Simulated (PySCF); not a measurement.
## LrSBr: from structure and modes to constants

Level of theory: PBE0 in PySCF with Lr Stuttgart RSC 1997 with ECP60, S def2-TZVP, Br def2-TZVP; scalar-relativistic core potentials, no spin–orbit coupling; density-fitted integrals.

The singlet minimum has Cs symmetry. Masses (u): Lr 262.10969, S 31.97207, Br 78.91834.

```xyz
3
charge 0 multiplicity 1, angstrom
Lr   -0.2866    0.0000   -0.4108
S    -2.2046    0.0000    0.8324
Br    1.8469    0.0000    1.0364
```

Harmonic wavenumbers (cm⁻¹): 82.7 (a', ×1), 218.1 (a', ×1), 449.0 (a', ×1).

Question: Find the principal moments of inertia and the rotational constants. What kind of rotor is it?

Answer: About the centre of mass I = 106.44, 490.83, 597.27 u Å². With B = 16.8576/I this gives 0.1584, 0.03435, 0.02822 cm⁻¹. The molecule is an asymmetric top with κ = -0.91.

Question: What is the harmonic zero-point energy?

Answer: Half the sum of all 3 wavenumbers, 750/2 = 375 cm⁻¹, which is 4.5 kJ/mol (1 cm⁻¹ = 0.0119627 kJ/mol).

Question: Give the standard entropy (298.15 K, 1 bar) by its translational, rotational, vibrational and spin parts, and Cp.

Answer: Sackur–Tetrode with M = 373.00 u gives 182.7; rotation with symmetry number 1 gives 120.3; vibration 27.6; spin R ln 1 = 0.0. The total is 330.6 J/(mol K), and Cp = 4 R + 21.5 = 54.8 J/(mol K).

Stability towards spin polarisation was not tested. Only a few start shapes were tried, so a lower isomer may exist. No spin–orbit coupling is included, which matters more the heavier the element.

Timing: the PySCF run behind this (3 atoms in its input) needed 2.7 min of wall time on 8 threads (processor not recorded).
